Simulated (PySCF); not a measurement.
Isomers of C6H12Se, from PBE0-D3(BJ)/def2-SVP geometry optimisation, gas phase in PySCF 2.14.0. One conformer each, no zero-point energy, no frequencies.

Problem. Which is lowest in electronic energy at this level?
A. `[CH3:1][CH2:2][CH2:3][C@@H:4]1[CH2:5][C@@H:6]1[SeH:7]` with C1–C2–C3–C4 180°, C2–C3–C4–C5 158°, C5–C6–Se7–H -149°: A = 2441, B = 971.3, C = 750.6 MHz, dipole 1.35 D
B. `[CH2:1]=[C:2]([Se:3][CH3:4])[CH:5]([CH3:6])[CH3:7]` with C1–C2–Se3–C4 4°, C1–C2–C5–C6 -100°: A = 3293, B = 1066, C = 911.6 MHz, dipole 0.73 D
C. `[SeH:1][CH2:2][CH:3]1[CH2:4][CH2:5][CH2:6][CH2:7]1` with H–Se1–C2–C3 70°, Se1–C2–C3–C4 -61°, C2–C3–C4–C5 116°, C3–C4–C5–C6 33°, C4–C5–C6–C7 -42°, C5–C6–C7–C3 36°: A = 3358, B = 945.1, C = 919.0 MHz, dipole 1.46 D
D. `[CH3:1][CH:2]([CH3:3])[C@@H:4]1[CH2:5][CH2:6][Se:7]1` with C1–C2–C4–C5 169°, C2–C4–C5–C6 -141°, C4–C5–C6–Se7 20°, C5–C6–Se7–C4 -16°, C2–C4–Se7–C6 138°: A = 3016, B = 1228, C = 915.8 MHz, dipole 1.77 D

Solution. C. That is `[SeH]CC1CCCC1`, 10.9 kcal/mol below the next.

```json
{"SMILES": "[SeH]CC1CCCC1", "mapped SMILES": "[SeH:1][CH2:2][CH:3]1[CH2:4][CH2:5][CH2:6][CH2:7]1", "E (Eh)": "-2636.40452", "relative (kcal/mol)": "0.0", "relative (kJ/mol)": "0.0", "dipole (D)": "1.46"}
{"SMILES": "CC(C)[C@@H]1CC[Se]1", "mapped SMILES": "[CH3:1][CH:2]([CH3:3])[C@@H:4]1[CH2:5][CH2:6][Se:7]1", "E (Eh)": "-2636.38713", "relative (kcal/mol)": "10.9", "relative (kJ/mol)": "45.6", "dipole (D)": "1.77"}
{"SMILES": "C=C([Se]C)C(C)C", "mapped SMILES": "[CH2:1]=[C:2]([Se:3][CH3:4])[CH:5]([CH3:6])[CH3:7]", "E (Eh)": "-2636.37291", "relative (kcal/mol)": "19.8", "relative (kJ/mol)": "83.0", "dipole (D)": "0.73"}
{"SMILES": "CCC[C@@H]1C[C@@H]1[SeH]", "mapped SMILES": "[CH3:1][CH2:2][CH2:3][C@@H:4]1[CH2:5][C@@H:6]1[SeH:7]", "E (Eh)": "-2636.37226", "relative (kcal/mol)": "20.2", "relative (kJ/mol)": "84.7", "dipole (D)": "1.35"}
```

As drawn, the highest has a three-membered ring, which the lowest lacks.

Cost: 4 timed runs behind this (PBE0-D3(BJ)/def2-SVP geometry optimisation; inputs of 19 atoms) needed 42 s to 2.7 min of wall time each, on one thread of Arm Neoverse V1 or Intel Xeon 6975P-C (where recorded). Some hosts were shared, so the times are rough.
